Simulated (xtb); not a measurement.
Al2Cl2F4, singlet, geometry from GFN2-xTB (such geometries of metal compounds can be far from the true shape).

xtb was given this input:
```
$ xtb mol.xyz --gfn 1 --etemp 1000 --json

# file mol.xyz
8

Al     1.45964656    -0.00886966     0.00954025
Al    -1.45964656     0.00886966    -0.00954025
Cl     0.00973733     1.60173173    -0.00065421
F      2.23181311    -0.01297337     1.45524415
F      2.25063673    -0.01426459    -1.42594686
Cl    -0.00973733    -1.60173173     0.00065421
F     -2.25063673     0.01426459     1.42594686
F     -2.23181311     0.01297337    -1.45524415
```

Q: Estimate the dipole moment that GFN1-xTB run with xtb returns for this input.

A: 0.00 D

Q: Predict the HOMO-LUMO gap from GFN1-xTB.

A: 5.45 eV

Q: What is the computed total energy (a free energy at this electronic temperature) (GFN1-xTB)?

A: -32.1152 Eh

Q: Predict the partial charges in atom order from GFN1-xTB.

A: Al1 0.65, Al2 0.65, Cl3 0.03, F4 -0.34, F5 -0.34, Cl6 0.03, F7 -0.34, F8 -0.34
